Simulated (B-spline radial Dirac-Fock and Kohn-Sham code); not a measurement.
The L2-M23M23 Auger spectrum of Md⁷⁸⁺

System: Md⁷⁸⁺ in the configuration [Ar] 3d5.

These are calculated numbers from a radial B-spline solver; the model is ΔSCF Dirac-Fock with Breit, self-energy and vacuum polarisation, finite nucleus, configuration average. The two-hole levels come from diagonalising the Coulomb interaction among the jj configurations; intensities are independent-particle Coulomb rates. Kinetic energies are from the vacuum level. Correlation energy is missing from these numbers. Open outer shells are spectators and are not coupled to the holes.

| kinetic energy (eV) | J | leading jj holes (weight) | leading LS term (weight) | intensity (%) |
| --- | --- | --- | --- | --- |
| 8025.3 | 0 | M2M2 (1.00) | ³P0 (0.66) | 30.2 |
| 9640.1 | 2 | M2M3 (1.00) | ¹D2 (0.67) | 47.1 |
| 9654.3 | 1 | M2M3 (1.00) | ³P1 (1.00) | 21.8 |
| 11223.1 | 0 | M3M3 (1.00) | ¹S0 (0.66) | 0.5 |
| 11252.3 | 2 | M3M3 (1.00) | ³P2 (0.67) | 0.4 |

The strongest line, by its leading LS label ¹D2, lies at 9640.1 eV. The mean weight of the leading component is 1.00 in jj and 0.73 in LS coupling, so jj labels describe these levels better.
